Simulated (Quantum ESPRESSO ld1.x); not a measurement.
Species: K8+. Configuration: [Ne] 3s1.

Method: non-relativistic Kohn-Sham, PW91, spin-unpolarised, spherical densities, point nucleus; computed with ld1.x of Quantum ESPRESSO 7.5.

Energy parts (eV):
part                    energy
total                 -15727.0
kinetic                15715.5
electron-nucleus      -35384.8
Hartree                 4729.5
exchange-correlation    -787.1

Orbitals (lengths in bohr, moments of r in powers of bohr; r(max) is where P^2 peaks):
[
 {"orbital": "1s", "occ.": "2", "eigenvalue (eV)": "-3680.99", "r(max)": "0.053"},
 {"orbital": "2s", "occ.": "2", "eigenvalue (eV)": "-514.234", "r(max)": "0.318"},
 {"orbital": "2p", "occ.": "6", "eigenvalue (eV)": "-445.178", "r(max)": "0.261"},
 {"orbital": "3s", "occ.": "1", "eigenvalue (eV)": "-165.268", "r(max)": "0.976"}
]

The highest occupied level is 3s at -165.27 eV. Virial ratio -V/T = 2.00073. Summed over all electrons, <r^2> = 2.537 bohr^2, which gives a Langevin (diamagnetic) susceptibility term of -2.01 x 10^-6 cm^3/mol.

The run behind this took 0.6 s of wall time on one thread (processor not recorded).
